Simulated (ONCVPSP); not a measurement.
**Plane-wave convergence, ONCV potential for Ti**

ONCVPSP 4.0.1 input, shortened (lines: element, Z, core and valence counts, functional; n l f; lmax; l rc ep ncon nbas qcut; lloc lpopt rc5 dvloc0; l nproj debl; icmod fcfact rcfact), LDA (Perdew-Zunger), scalar-relativistic:

```
  Ti 22.00    4    3        3      upf
    1    0    2.00
    2    0    2.00
    2    1    6.00
    3    0    2.00
    3    1    6.00
    3    2    2.00
    4    0    2.00
    2
    0    2.35    0.00    4    8    3.50
    1    1.75    0.00    4    8   10.00
    2    1.40    0.00    4    9   11.20
    4    5    1.05    0.00
    0    2    1.00
    1    3    3.50
    2    2    3.40
    3    4.00    1.40
```

For each optimised wave give the share of its norm inside rc, the residual kinetic energy above qcut (Ha) and the cutoffs (Ha) for errors of 10, 1, 0.1 and 0.01 mHa per electron.

| wave | norm inside rc | residual KE | 10 mHa | 1 mHa | 0.1 mHa | 0.01 mHa |
| --- | --- | --- | --- | --- | --- | --- |
| 4s | 0.186 | 9.5e-05 | 1.5 | 2.6 | 5.9 | 29.5 |
| s projector 2 | 0.251 | 5.4e-04 | 3.8 | 5.5 | 13.6 | 41.0 |
| 3p | 0.918 | 3.5e-09 | 16.4 | 22.2 | 27.7 | 32.6 |
| p projector 2 | 0.158 | 1.4e-09 | 15.4 | 20.5 | 25.2 | 29.6 |
| p projector 3 | 0.089 | 1.2e-08 | 17.1 | 22.2 | 25.9 | 28.9 |
| 3d | 0.513 | 8.5e-07 | 35.9 | 44.7 | 51.6 | 57.0 |
| d projector 2 | 0.112 | 1.3e-05 | 40.6 | 50.0 | 56.9 | 65.0 |

The occupied waves need 45 Ha and 52 Ha for 1 and 0.1 mHa. Note: ghosts flagged at negative energy: s at -48.9 eV; GHOST(+) flagged for s at 194.4 eV. A true bound ghost makes a file unfit for plane-wave use. 1 of 4 tests not solved or not reliable.

The ONCVPSP run behind this took 5.6 s of wall time on one thread (processor not recorded).
